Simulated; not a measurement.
The numbers below are computed, except where a source is named.
Species: the neptunium ion Np3+. Configuration: [Xe] 4f14 5d10 5f4 6p6 7p2 (not the ground configuration).

Code: a radial shooting solver on a logarithmic mesh with Libxc functionals. Model: scalar-relativistic Kohn-Sham, r2SCAN, spin-unpolarised, spherical densities, finite nucleus; meta-GGA in the generalised Kohn-Sham scheme; Fermi nuclear charge, rms radius 5.7436 fm.

Energy parts (eV):
total: -782212.15
kinetic: 922883.17
electron-nucleus: -1979267.72
Hartree: 287228.67
exchange-correlation: -13056.27

Orbitals (lengths in bohr, moments of r in powers of bohr; <r^-3> diverges for s and p1/2):
orbital	occ.	eigenvalue (eV)	<r>	<r^4>	<r^-3>
1s	2	-119197.6	0.01344	1.852e-07	-
2s	2	-22449.83	0.05639	0.00002521	-
2p	6	-18596.62	0.05269	0.00002319	49760
3s	2	-5733.307	0.1454	0.0008866	-
3p	6	-4662.605	0.1499	0.001067	12150
3d	10	-3744.254	0.1365	0.0008267	1333
4s	2	-1508.663	0.3146	0.01780	-
4p	6	-1157.771	0.3390	0.02478	3211
4d	10	-807.2787	0.3518	0.03115	322.3
4f	14	-438.3578	0.3474	0.03543	72.18
5s	2	-368.1151	0.6546	0.3204	-
5p	6	-259.2958	0.7354	0.5237	761.1
5d	10	-144.2236	0.8580	1.048	63.36
5f	4	-39.4803	1.251	6.263	7.274
6p	6	-57.6522	1.670	13.81	142.4
7p	2	-20.0299	3.702	307.9	27.15

The highest occupied level is 7p at -20.030 eV. The density falls to 0.001 e/bohr^3 at r = 5.00 bohr.

Run time: the calculation behind this took 0.19 s on one thread (processor not recorded).
